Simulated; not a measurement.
Reactions of `CC[O][SbH][SiH3]`.

Calculated with an electronic-structure code (gas phase, PBE0-D4/def2-TZVP geometries, no zero-point term in ΔE). CCSD(T)/CBS adds triple-zeta CCSD(T) − MP2 to the extrapolated MP2 energy (def2 sets, frozen cores). This one scheme is used for every species, atoms too. Functionals use def2-TZVPP. B3LYP here is the variant with VWN-RPA as its local correlation; programs differ in this. Open shells (•) are unrestricted, without spin–orbit coupling. Spin–orbit coupling would lower the free atoms: a little for C, O, Si. Elements past krypton have def2 core potentials. For Sb, Sn outer-core shells are correlated without core-valence functions, so the limit isn't a true one: a few kJ/mol of doubt a bond, and 10 to 20 or more in all where bonds break to atoms. One conformer a species, not always the lowest.

```tsv
reaction	ωB97M-V (kcal/mol)	r2SCAN-D4 (kcal/mol)	B3LYP-D4 (kcal/mol)	MP2/CBS(def2) (kcal/mol)	CCSD(T)/CBS(def2) (kcal/mol)
`CC[O][SbH][SiH3]` → 2 C• + 9 H• + O• + Sb• + Si•	1110.0	1109.4	1113.5	1114.0	1113.1
`CC[O][SbH][SiH3]` → `[OH][SbH][SiH3]` + ethylene	17.0	18.5	15.9	17.7	15.9
`CC[O][SbH][SiH3]` + CH₃OH → `C[O][SbH][SiH3]` + ethanol	0.4	0.4	0.6	1.0	0.8
`CC[O][SbH][SiH3]` + `OC(F)S[SiH3]` → `[SiH3][S][SbH][SiH3]` + `CCOC(O)F`	-20.9	-20.3	-19.9	-20.9	-20.4
`CC[O][SbH][SiH3]` + CH₃OH → `CC[O][SbH][O]C` + SiH₄	-2.7	-2.2	-3.0	-2.9	-2.5
`CC[O][SbH][SiH3]` + H₂O → `[OH][SbH][SiH3]` + ethanol	0.5	0.5	1.2	2.8	2.0
`CC[O][SbH][SiH3]` + CH₄ → `CC[O][SbH][CH3]` + SiH₄	10.4	12.5	11.7	10.6	10.6
`CC[O][SbH][SiH3]` + `[NH2][SnH3]` → `CC[NH][SnH3]` + `[OH][SbH][SiH3]`	-1.1	-0.8	-0.5	-2.2	-1.7
`CC[O][SbH][SiH3]` + NH₃ → `[NH2][SbH][SiH3]` + ethanol	5.0	5.5	6.1	6.3	5.9
`CC[O][SbH][SiH3]` + HCl → `[SiH3][SbH][Cl]` + ethanol	-16.8	-16.4	-16.3	-15.9	-15.6
```

Largest T1 diagnostic: 0.014, for `[OH][SbH][SiH3]`.

Wall-clock times of runs on species here (2 to 15 atoms): PBE0-D4/def2-TZVPP single point (20 runs), 0.2 to 8 s each on 2 to 4 threads, plus one NVIDIA H100 GPU for 4 of the runs; PBE0-D4/def2-TZVP vibrational analysis (16 runs), 0.8 s to 5.6 min each on 2 to 4 threads. They ran on various AMD EPYC, Arm Neoverse and Intel Xeon processors (where recorded). Some hosts and some GPUs were shared with other jobs. The program was a development build.
